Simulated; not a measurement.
The gradient vanishes at this geometry of H2OSi3.

```xyz
6

Si    -0.6288    -0.2733     0.5697
Si    -0.1961     1.0850    -1.4473
Si     1.4261     0.4447     0.2272
O     -1.4314     0.9235    -0.2715
H     -1.5223    -1.4472     0.8040
H      2.3524    -0.7327     0.1179
```
Charge 0, spin multiplicity 1.

### Question
Minimum or saddle, according to PBE0/def2-TZVP, restricted as run?

### Answer
Minimum. Harmonic wavenumbers (cm⁻¹): 266, 279, 334, 424, 480, 511, 580, 647, 781, 854, 2141, 2172.
